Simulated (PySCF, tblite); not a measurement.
C3H10GeO2Si2.
SMILES: `C#C[CH2][GeH2][O][SiH2]O[SiH3]`

Jobs on this species (18 atoms, 104 electrons) with PySCF (density fitting) and tblite. Hardware of each: Arm Neoverse N1, one thread, shared host. Other jobs ran on the host; a repeat could differ by tens of per cent or more.

```
level and settings                                                                        work  basis functions  SCF cycles  wall time
          GFN2-xTB                                               Hessian by finite differences                –           –          –
     PBE0/pcSseg-1  shieldings, charges and field gradients, density and orbital grids written              224          13    2.0 min
          GFN2-xTB                                                           L-BFGS relaxation                –           –          –
```

Fill in the missing figures.

***

Species: C5H7ClO2Si.
Bonds: C1–O2, O2–C3, C3–O4 (double), C3–C5, C5–C6 (triple), C6–C7, C7–Si8, Si8–Cl9. Hydrogens: H10, H11, H12 on C1; H13, H14 on C7; H15, H16 on Si8.

Jobs on this species (16 atoms, 84 electrons) with PySCF (density fitting) and tblite. Hardware of each: Arm Neoverse N1, one thread, on a shared host. The host was shared with other jobs, so the times are rough.

```csv
level and settings,work,basis functions,SCF cycles,wall time
PBE0/pcSseg-1,"shieldings, charges and field gradients",202,?,?
GFN2-xTB,Hessian by finite differences,–,–,–
GFN2-xTB,L-BFGS relaxation,–,–,–
```

**Question.** Fill in the missing figures.

**Answer.** 
- PBE0/pcSseg-1; shieldings, charges and field gradients: 68 s, 15 SCF cycles
